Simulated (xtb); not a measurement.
xtb input (GFN2-xTB):

```bash
xtb mol.xyz --gfn 2 --sp --chrg 0 --uhf 0
```
mol.xyz:
```
8

F      0.31620451     1.95607408     0.26513767
C     -0.10717338     0.71087408     0.09284833
C      0.41813544    -0.49801329    -0.05962804
F      1.57550827    -1.09698512    -0.12100724
O     -0.74651601    -1.22183743    -0.17428597
C     -1.46520109     0.07388495    -0.01331537
H     -2.07808377     0.04200154     0.88521221
H     -2.04976905     0.28042282    -0.90752785
```

Output:

```
           -------------------------------------------------
          |                Calculation Setup                |
           -------------------------------------------------

           -------------------------------------------------
          |                 G F N 2 - x T B                 |
           -------------------------------------------------

        Reference                      10.1021/acs.jctc.8b01176
      * Hamiltonian:
        H0-scaling (s, p, d)           1.850000    2.230000    2.230000
        zeta-weighting                 0.500000
      * Dispersion:
        s8                             2.700000
        a1                             0.520000
        a2                             5.000000
        s9                             5.000000
      * Repulsion:
        kExp                           1.500000    1.000000
        rExp                           1.000000
      * Coulomb:
        alpha                          2.000000
        third order                    shell-resolved
        anisotropic                    true
        a3                             3.000000
        a5                             4.000000
        cn-shift                       1.200000
        cn-exp                         4.000000
        max-rad                        5.000000

          ...................................................
          :                      SETUP                      :
          :.................................................:
          :  # basis functions                  26          :
          :  # atomic orbitals                  26          :
          :  # shells                           14          :
          :  # electrons                        34          :
          :  max. iterations                   250          :
          :  Hamiltonian                  GFN2-xTB          :
          :  restarted?                      false          :
          :  GBSA solvation                  false          :
          :  PC potential                    false          :
          :  electronic temp.          300.0000000     K    :
          :  accuracy                    1.0000000          :
          :  -> integral cutoff          0.2500000E+02      :
          :  -> integral neglect         0.1000000E-07      :
          :  -> SCF convergence          0.1000000E-05 Eh   :
          :  -> wf. convergence          0.1000000E-03 e    :
          :  Broyden damping             0.4000000          :
          :  net charge                          0          :
          :  unpaired electrons                  0          :
          ...................................................

 iter      E             dE          RMSdq      gap      omega  full diag
   1    -21.0260137 -0.210260E+02  0.530E+00    5.12       0.0  T
   2    -21.0377659 -0.117522E-01  0.287E+00    4.89       1.0  T
   3    -21.0335657  0.420020E-02  0.123E+00    5.06       1.0  T
   4    -21.0388351 -0.526939E-02  0.443E-01    4.96       1.0  T
   5    -21.0395790 -0.743981E-03  0.109E-01    4.98       1.0  T
   6    -21.0395819 -0.283235E-05  0.374E-02    4.98       1.0  T
   7    -21.0395836 -0.168070E-05  0.112E-02    4.98       3.2  T
   8    -21.0395838 -0.260837E-06  0.337E-03    4.98      10.5  T
   9    -21.0395838 -0.620267E-08  0.158E-03    4.98      22.4  T
  10    -21.0395838 -0.892545E-08  0.405E-04    4.98      87.4  T
  11    -21.0395838 -0.179845E-09  0.967E-05    4.98     365.6  T

   *** convergence criteria satisfied after 11 iterations ***

         #    Occupation            Energy/Eh            Energy/eV
      -------------------------------------------------------------
         1        2.0000           -0.8681968             -23.6248
       ...           ...                  ...                  ...
        11        2.0000           -0.5580045             -15.1841
        12        2.0000           -0.5541277             -15.0786
        13        2.0000           -0.5496823             -14.9576
        14        2.0000           -0.5189507             -14.1214
        15        2.0000           -0.4995144             -13.5925
        16        2.0000           -0.4957918             -13.4912
        17        2.0000           -0.4211738             -11.4607 (HOMO)
        18                         -0.2382036              -6.4819 (LUMO)
        19                         -0.0978256              -2.6620
        20                         -0.0187951              -0.5114
        21                          0.0172861               0.4704
        22                          0.1058988               2.8817
       ...                                ...                  ...
        26                          0.7474446              20.3390
      -------------------------------------------------------------
                  HL-Gap            0.1829702 Eh            4.9789 eV
             Fermi-level           -0.3296887 Eh           -8.9713 eV

 SCC (total)                   0 d,  0 h,  0 min,  0.004 sec
 SCC setup                      ...        0 min,  0.000 sec (  3.260%)
 Dispersion                     ...        0 min,  0.000 sec (  0.808%)
 classical contributions        ...        0 min,  0.000 sec (  0.287%)
 integral evaluation            ...        0 min,  0.000 sec ( 13.005%)
 iterations                     ...        0 min,  0.002 sec ( 54.528%)
 molecular gradient             ...        0 min,  0.001 sec ( 26.078%)
 printout                       ...        0 min,  0.000 sec (  1.877%)

         :::::::::::::::::::::::::::::::::::::::::::::::::::::
         ::                     SUMMARY                     ::
         :::::::::::::::::::::::::::::::::::::::::::::::::::::
         :: total energy             -20.898907325444 Eh    ::
         :: gradient norm              0.034646288247 Eh/a0 ::
         :: HOMO-LUMO gap              4.978871938489 eV    ::
         ::.................................................::
         :: SCC energy               -21.039582789513 Eh    ::
         :: -> isotropic ES            0.034388782370 Eh    ::
         :: -> anisotropic ES          0.001052266572 Eh    ::
         :: -> anisotropic XC         -0.008958044910 Eh    ::
         :: -> dispersion             -0.003695784674 Eh    ::
         :: repulsion energy           0.140675464069 Eh    ::
         :: add. restraining           0.000000000000 Eh    ::
         :: total charge               0.000000000000 e     ::
         :::::::::::::::::::::::::::::::::::::::::::::::::::::

           -------------------------------------------------
          |                Property Printout                |
           -------------------------------------------------

    * Orbital Energies and Occupations

         #    Occupation            Energy/Eh            Energy/eV
      -------------------------------------------------------------
         1        2.0000           -0.8681968             -23.6248
       ...           ...                  ...                  ...
         5        2.0000           -0.6755685             -18.3832
         6        2.0000           -0.6240039             -16.9800
         7        2.0000           -0.6188401             -16.8395
         8        2.0000           -0.6169092             -16.7870
         9        2.0000           -0.6067551             -16.5106
        10        2.0000           -0.5613990             -15.2764
        11        2.0000           -0.5580045             -15.1841
        12        2.0000           -0.5541277             -15.0786
        13        2.0000           -0.5496823             -14.9576
        14        2.0000           -0.5189507             -14.1214
        15        2.0000           -0.4995144             -13.5925
Note: The following floating-point exceptions are signalling: IEEE_DENORMAL
normal termination of xtb
        16        2.0000           -0.4957918             -13.4912
        17        2.0000           -0.4211738             -11.4607 (HOMO)
        18                         -0.2382036              -6.4819 (LUMO)
        19                         -0.0978256              -2.6620
        20                         -0.0187951              -0.5114
        21                          0.0172861               0.4704
        22                          0.1058988               2.8817
        23                          0.1419000               3.8613
        24                          0.1851957               5.0394
        25                          0.2130061               5.7962
        26                          0.7474446              20.3390
      -------------------------------------------------------------
                  HL-Gap            0.1829702 Eh            4.9789 eV
             Fermi-level           -0.3296887 Eh           -8.9713 eV

     #   Z          covCN         q      C6AA      α(0)
     1   9 F        0.784    -0.182    11.051     3.927
     2   6 C        2.835     0.097    25.849     8.332
     3   6 C        3.173     0.278    21.997     7.661
     4   9 F        0.785    -0.158    10.815     3.885
     5   8 O        1.783    -0.281    18.645     5.831
     6   6 C        4.218     0.053    19.606     6.289
     7   1 H        0.925     0.097     1.815     2.107
     8   1 H        0.925     0.097     1.815     2.107

 Mol. C6AA /au·bohr⁶  :        764.291111
 Mol. C8AA /au·bohr⁸  :      17342.905496
 Mol. α(0) /au        :         40.137263

Wiberg/Mayer (AO) data.
largest (>0.10) Wiberg bond orders for each atom

 ---------------------------------------------------------------------------
     #   Z sym  total        # sym  WBO       # sym  WBO       # sym  WBO
 ---------------------------------------------------------------------------
     1   9 F    1.138 --     2 C    0.984
     2   6 C    3.857 --     3 C    1.663     6 C    0.989     1 F    0.984
                             5 O    0.120
     3   6 C    3.863 --     2 C    1.663     5 O    1.031     4 F    1.009
     4   9 F    1.181 --     3 C    1.009
     5   8 O    2.159 --     3 C    1.031     6 C    0.936     2 C    0.120
     6   6 C    3.920 --     2 C    0.989     7 H    0.960     8 H    0.960
                             5 O    0.936
     7   1 H    0.991 --     6 C    0.960
     8   1 H    0.991 --     6 C    0.960
 ---------------------------------------------------------------------------

Topologies differ in total number of bonds
Writing topology from bond orders to xtbtopo.mol

molecular dipole:
                 x           y           z       tot (Debye)
 q only:       -0.885       0.238       0.018
   full:       -0.944       0.232       0.016       2.470
molecular quadrupole (traceless):
                xx          xy          yy          xz          yz          zz
 q only:        3.366      -1.232      -5.202      -0.142      -0.973       1.836
  q+dip:        2.746      -1.468      -6.921      -0.221      -1.526       4.174
   full:        3.041      -1.364      -6.828      -0.196      -1.459       3.786

           -------------------------------------------------
          | TOTAL ENERGY              -20.898907325444 Eh   |
          | GRADIENT NORM               0.034646288247 Eh/α |
          | HOMO-LUMO GAP               4.978871938489 eV   |
           -------------------------------------------------

------------------------------------------------------------------------
------------------------------------------------------------------------
 total:
 SCF:
```
